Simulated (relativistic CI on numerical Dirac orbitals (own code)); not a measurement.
**Level scheme of Db⁶⁺**

These numbers are calculated, not measured: Dirac-Coulomb-Breit CI, orbitals from a KLI potential per configuration, QED by a radiative potential, unscaled Slater integrals (own radial code, finite nucleus).

Configuration list (outside the closed core [Xe] 4f14 5d10): 5f¹³6s²6p⁶, 5f¹⁴6s²6p⁵, 5f¹³6s²6p⁵6d, 5f¹²6s²6p⁶6d, 5f¹²6s²6p⁶7s, 5f¹³6s²6p⁵6f, 5f¹²6s²6p⁶5g, 5f¹³6s²6p⁵7s, 5f¹²6s²6p⁶7p, 5f¹³6s6p⁶6d, 5f¹³6s²6p⁵6g, 5f¹³6s²6p⁵7p, 5f¹⁴6s6p⁶, 5f¹²6s²6p⁶7d, 5f¹²6s²6p⁶6f, 5f¹²6s²6p⁶8s, 5f¹²6s²6p⁶8p, 5f¹³6s6p⁶6f, 5f¹³6s²6p⁵7d, 5f¹²6s²6p⁶7f, 5f¹³6s²6p⁵8s, 5f¹²6s²6p⁶9s. Double excitations out of closed p, d and f shells are left out; levels of such configurations are missing from the list, as are those of other unlisted configurations, and high levels can miss mixing partners.

The lowest level is 5f¹³6s²6p⁶ ²F°7/2, with 100 % of that term; Hund's rules for 5f¹³6s²6p⁶ give ²F° with J = 7/2, in agreement.

```tsv
No.	Configuration	Term	J	E (cm⁻¹)	%	Landé g	jj configuration (%)
1	5f¹³6s²6p⁶	²F°	7/2	0.0	100	1.142	5f7/2^7 (100)
2	5f¹³6s²6p⁶	²F°	5/2	26085.8	100	0.855	5f5/2^5 5f7/2^8 (100)
3	5f¹⁴6s²6p⁵	²P°	3/2	59537.4	100	1.333	6p3/2^3 (100)
4	5f¹²6s²6p⁶6d	⁴F	9/2	226990.4	72	1.280	5f7/2^6 6d3/2 (89)
5	5f¹²6s²6p⁶6d	⁴F	7/2	234828.2	32	1.169	5f7/2^6 6d3/2 (85)
6	5f¹²6s²6p⁶6d	²K	15/2	235024.3	51	1.082	5f7/2^6 6d3/2 (95)
7	5f¹²6s²6p⁶6d	⁴G	11/2	235897.2	56	1.194	5f7/2^6 6d3/2 (90)
8	5f¹²6s²6p⁶6d	²F	5/2	237760.3	33	1.137	5f7/2^6 6d3/2 (91)
9	5f¹²6s²6p⁶6d	⁴G	9/2	240351.9	24	1.110	5f7/2^6 6d3/2 (91)
10	5f¹²6s²6p⁶6d	⁴I	13/2	241162.8	33	1.125	5f7/2^6 6d3/2 (91)
11	5f¹²6s²6p⁶6d	²I	11/2	242281.7	26	1.083	5f7/2^6 6d3/2 (87)
12	5f¹²6s²6p⁶6d	⁴K	17/2	249673.1	96	1.171	5f7/2^6 6d5/2 (96)
13	5f¹²6s²6p⁶6d	²D	3/2	249757.2	60	0.850	5f7/2^6 6d3/2 (74)
14	5f¹²6s²6p⁶6d	⁴F	7/2	250389.7	50	1.170	5f7/2^6 6d5/2 (47)
15	5f¹²6s²6p⁶6d	²F	5/2	251145.7	34	1.084	5f7/2^6 6d3/2 (70)
16	5f¹²6s²6p⁶6d	⁴G	9/2	252583.3	26	1.152	5f7/2^6 6d5/2 (65)
17	5f¹²6s²6p⁶6d	⁴H	13/2	255257.8	52	1.133	5f7/2^6 6d5/2 (83)
18	5f¹²6s²6p⁶6d	⁴G	11/2	255573.4	48	1.163	5f7/2^6 6d5/2 (92)
19	5f¹²6s²6p⁶6d	²F	7/2	255913.2	39	1.130	5f7/2^6 6d5/2 (62)
20	5f¹²6s²6p⁶6d	⁴I	15/2	256041.7	78	1.174	5f7/2^6 6d5/2 (92)
21	5f¹²6s²6p⁶6d	⁴F	5/2	256577.0	45	0.996	5f5/2^5 5f7/2^7 6d3/2 (39)
22	5f¹²6s²6p⁶6d	²H	11/2	256829.0	30	1.081	5f7/2^6 6d5/2 (70)
23	5f¹²6s²6p⁶6d	²F	7/2	257206.4	27	0.990	5f7/2^6 6d3/2 (43)
24	5f¹²6s²6p⁶6d	⁴F	9/2	258707.4	32	1.150	5f7/2^6 6d5/2 (80)
25	5f¹²6s²6p⁶6d	⁴K	13/2	260263.9	45	1.002	5f5/2^5 5f7/2^7 6d3/2 (83)
26	5f¹³6s²6p⁵6d	⁴D	7/2	260647.6	34	1.194	5f7/2^7 6p3/2^3 6d3/2 (41)
27	5f¹²6s²6p⁶6d	²F	5/2	261077.8	30	1.054	5f5/2^5 5f7/2^7 6d3/2 (58)
28	5f¹²6s²6p⁶6d	⁴D	3/2	261488.7	25	1.004	5f7/2^6 6d5/2 (60)
29	5f¹²6s²6p⁶6d	²G	7/2	262430.7	30	1.042	5f7/2^7 6p3/2^3 6d3/2 (37)
30	5f¹²6s²6p⁶6d	²G	9/2	263399.5	44	1.038	5f5/2^5 5f7/2^7 6d3/2 (82)
31	5f¹²6s²6p⁶6d	²P	1/2	263927.8	41	1.071	5f7/2^6 6d3/2 (80)
32	5f¹⁴6s²6p⁵	²P°	1/2	264165.0	99	0.665	6p1/2 6p3/2^4 (99)
33	5f¹²6s²6p⁶6d	⁴H	13/2	264180.1	50	1.150	5f7/2^6 6d5/2 (89)
34	5f¹²6s²6p⁶6d	²D	5/2	264718.7	34	1.143	5f7/2^6 6d5/2 (60)
35	5f¹²6s²6p⁶6d	⁴F	3/2	265008.5	29	0.917	5f5/2^5 5f7/2^7 6d3/2 (56)
36	5f¹²6s²6p⁶6d	⁴G	7/2	265793.5	42	1.035	5f5/2^5 5f7/2^7 6d3/2 (85)
37	5f¹²6s²6p⁶6d	²H	11/2	265975.1	40	0.998	5f5/2^5 5f7/2^7 6d3/2 (84)
38	5f¹²6s²6p⁶6d	²G	9/2	266982.7	35	1.010	5f5/2^5 5f7/2^7 6d3/2 (81)
39	5f¹²6s²6p⁶6d	²H	11/2	267455.3	32	0.992	5f5/2^5 5f7/2^7 6d3/2 (91)
40	5f¹³6s²6p⁵6d	⁴P	5/2	271200.2	31	1.309	5f7/2^7 6p3/2^3 6d3/2 (40)
41	5f¹²6s²6p⁶6d	²G	9/2	271470.5	34	1.043	5f5/2^5 5f7/2^7 6d3/2 (71)
42	5f¹²6s²6p⁶6d	²F	7/2	271939.1	22	1.136	5f7/2^6 6d5/2 (38)
43	5f¹²6s²6p⁶6d	²F	7/2	272294.9	19	1.160	5f7/2^6 6d5/2 (40)
44	5f¹²6s²6p⁶6d	⁴F	5/2	272706.9	18	1.229	5f5/2^5 5f7/2^7 6d3/2 (45)
45	5f¹³6s²6p⁵6d	²P	3/2	273046.3	30	1.218	5f7/2^7 6p3/2^3 6d3/2 (55)
46	5f¹³6s²6p⁵6d	⁴G	9/2	273754.9	24	1.101	5f7/2^7 6p3/2^3 6d3/2 (64)
47	5f¹²6s²6p⁶6d	⁴D	1/2	274329.5	86	0.294	5f5/2^5 5f7/2^7 6d3/2 (62)
48	5f¹²6s²6p⁶6d	²F	7/2	275920.2	57	1.101	5f5/2^5 5f7/2^7 6d3/2 (52)
49	5f¹²6s²6p⁶6d	⁴K	15/2	276192.6	62	1.090	5f5/2^5 5f7/2^7 6d5/2 (97)
50	5f¹²6s²6p⁶6d	²G	9/2	276601.2	35	1.128	5f7/2^6 6d5/2 (54)
51	5f¹²6s²6p⁶6d	²F	5/2	277411.8	32	0.990	5f5/2^5 5f7/2^7 6d5/2 (57)
52	5f¹³6s²6p⁵6d	⁴I	13/2	277734.2	33	1.104	5f7/2^7 6p3/2^3 6d3/2 (67)
53	5f¹²6s²6p⁶6d	²P	3/2	278296.9	35	1.341	5f7/2^6 6d5/2 (45)
54	5f¹³6s²6p⁵6d	²G	7/2	278391.8	22	1.054	5f7/2^7 6p3/2^3 6d3/2 (40)
55	5f¹³6s²6p⁵6d	⁴D	7/2	278742.1	21	1.137	5f7/2^7 6p3/2^3 6d3/2 (48)
56	5f¹³6s²6p⁵6d	²H	11/2	279257.8	20	1.100	5f7/2^7 6p3/2^3 6d3/2 (50)
57	5f¹²6s²6p⁶6d	²D	5/2	279810.6	22	1.101	5f7/2^7 6p3/2^3 6d3/2 (50)
58	5f¹²6s²6p⁶6d	⁴G	9/2	279833.4	28	1.039	5f5/2^5 5f7/2^7 6d5/2 (67)
59	5f¹²6s²6p⁶6d	⁴P	1/2	280021.8	34	1.688	5f7/2^6 6d5/2 (71)
60	5f¹²6s²6p⁶6d	⁴H	11/2	281052.6	32	1.105	5f5/2^5 5f7/2^7 6d5/2 (51)
61	5f¹²6s²6p⁶6d	⁴F	3/2	281330.2	22	1.130	5f7/2^7 6p3/2^3 6d3/2 (26)
62	5f¹²6s²6p⁶6d	²H	11/2	283002.4	29	1.047	5f5/2^5 5f7/2^7 6d5/2 (67)
63	5f¹²6s²6p⁶6d	²F	7/2	283518.7	35	1.011	5f5/2^5 5f7/2^7 6d5/2 (63)
64	5f¹²6s²6p⁶6d	⁴D	3/2	283535.6	46	1.116	5f5/2^5 5f7/2^7 6d3/2 (33)
65	5f¹²6s²6p⁶6d	²L	15/2	283569.9	91	0.951	5f5/2^5 5f7/2^7 6d3/2 (93)
66	5f¹²6s²6p⁶6d	²G	9/2	283590.8	37	1.126	5f5/2^5 5f7/2^7 6d5/2 (33)
67	5f¹²6s²6p⁶6d	⁴I	13/2	283619.7	45	1.094	5f5/2^5 5f7/2^7 6d5/2 (67)
68	5f¹²6s²6p⁶6d	²G	9/2	283736.0	25	1.082	5f7/2^7 6p3/2^3 6d3/2 (52)
69	5f¹²6s²6p⁶6d	⁴G	5/2	283738.1	28	0.998	5f5/2^5 5f7/2^7 6d5/2 (34)
70	5f¹²6s²6p⁶6d	⁴H	13/2	284891.2	38	1.087	5f5/2^5 5f7/2^7 6d5/2 (92)
```

Energies count from the lowest computed level; ° marks odd parity. Filled j subshells are mostly left out of the jj labels.

The mean weight of the leading LS term, summed over parents, in these 70 levels is 42 %, and that of the leading jj configuration (from the same eigenvectors) 68 %, so jj coupling describes them better and the LS labels are nominal.

At this charge configurations can still be misplaced by up to about 7 % of their energy. Levels and lines within the n = 5 or 6 shells can be off by up to 10 % or somewhat more, and those that change n by about 2 %, since core polarisation is missing. Levels that differ in their count of f electrons can be misplaced by several ten thousand cm⁻¹, since the correlation energy of f electrons is missing or only estimated; rates across such gaps can be off by orders of magnitude.

LS names give the leading component of a level, which can be under half, so a name can repeat, a term be missing and a line seem to break the LS rules.

The run behind this took 2.8 s of wall time on one thread of Intel Xeon 6975P-C (Granite Rapids). The host was shared with other jobs.
